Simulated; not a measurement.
No16+, 86 electrons, occupied as [Hg] 5f6. All-electron calculation, Dirac Kohn-Sham, PBE, spin-unpolarised, spherical densities, point nucleus; open shells are shared between the two j in proportion to 2j + 1. Program: a radial shooting solver on a logarithmic mesh with Libxc functionals. Some entries of the table are withheld. Estimate them.

orbital,occ.,eigenvalue (eV),<r> (bohr),<r^2> (bohr^2)
1s1/2,2,-150331.4,0.01157,(1)
2s1/2,2,-29508.00,0.04770,0.002774
2p1/2,2,-28531.83,0.03802,(2)
2p3/2,4,-22032.01,0.04974,(3)
3s1/2,2,-7925.052,0.1251,(4)
3p1/2,2,-7486.177,0.1168,0.01608
3p3/2,4,-5947.820,0.1377,0.02209
3d3/2,4,-5291.983,0.1180,0.01635
3d5/2,6,-5002.001,0.1240,0.01792
4s1/2,2,-2370.856,0.2693,0.08209
4p1/2,2,-2168.274,0.2663,(5)
4p3/2,4,-1745.987,0.3056,(6)
4d3/2,4,-1436.620,0.2987,0.1027
4d5/2,6,-1362.666,0.3097,0.1103
4f5/2,6,-955.4929,0.2912,0.09831
4f7/2,8,-934.6429,0.2964,0.1017
5s1/2,2,-792.0913,0.5409,0.3270
5p1/2,2,-707.2107,0.5549,0.3456
5p3/2,4,-592.5235,0.6309,0.4458
5d3/2,4,-468.8542,0.6734,0.5119
5d5/2,6,-451.0637,0.6958,0.5460
6s1/2,2,-342.0554,1.038,1.193
5f5/2,2.57143,-305.9316,0.8010,0.7330
5f7/2,3.42857,-302.1838,0.8123,0.7533

Answer. 
(1) 1s1/2 <r^2> (bohr^2): 0.0001916
(2) 2p1/2 <r^2> (bohr^2): 0.001864
(3) 2p3/2 <r^2> (bohr^2): 0.003020
(4) 3s1/2 <r^2> (bohr^2): 0.01808
(5) 4p1/2 <r^2> (bohr^2): 0.08090
(6) 4p3/2 <r^2> (bohr^2): 0.1061

The calculation behind this took 0.18 s of wall time on one thread (processor not recorded).
